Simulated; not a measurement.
The numbers below are computed, except where a source is named.
Problem. Neutral lawrencium, configuration [Rn] 5f14 7s2 7p1 (the NIST ground configuration). Code: a radial shooting solver on a logarithmic mesh with Libxc functionals. Model: Dirac Kohn-Sham, Wu-Cohen GGA, spin-unpolarised, spherical densities, point nucleus; open shells fill j = l - 1/2 first. Some entries of the table are withheld. Estimate them.

orbital,occ.,eigenvalue (Ry),r(max) (bohr)
1s1/2,2,-11306.87,0.006451
2s1/2,2,-2208.781,0.04032
2p1/2,2,-2135.596,0.02769
2p3/2,4,-1632.378,0.03820
3s1/2,2,-576.6956,0.1149
3p1/2,2,-543.7882,(1)
3p3/2,4,-424.4286,(2)
3d3/2,4,-375.4494,0.09607
3d5/2,6,-353.1465,0.1013
4s1/2,2,-156.2100,0.2545
4p1/2,2,-140.9804,0.2497
4p3/2,4,-108.1474,0.2883
4d3/2,4,-84.96485,0.2746
4d5/2,6,-79.26301,0.2850
4f5/2,6,-48.71342,(3)
4f7/2,8,-47.10196,(4)
5s1/2,2,-36.63834,0.5146
5p1/2,2,-30.27079,0.5241
5p3/2,4,-21.53839,0.5998
5d3/2,4,-12.44199,0.6308
5d5/2,6,-11.16862,0.6540
6s1/2,2,-5.32326,1.072
6p1/2,2,-3.39323,1.156
6p3/2,4,-2.03280,1.379
5f5/2,6,-1.08449,0.7562
5f7/2,8,-0.88956,0.7727
7s1/2,2,-0.45176,2.848
7p1/2,1,-0.17480,3.644
7p3/2,0,-0.09662,4.484

Solution. 
(1) 3p1/2 r(max) (bohr): 0.1056
(2) 3p3/2 r(max) (bohr): 0.1262
(3) 4f5/2 r(max) (bohr): 0.2364
(4) 4f7/2 r(max) (bohr): 0.2409

Timing: the run behind this took 0.26 s (wall time) on one thread (processor not recorded).
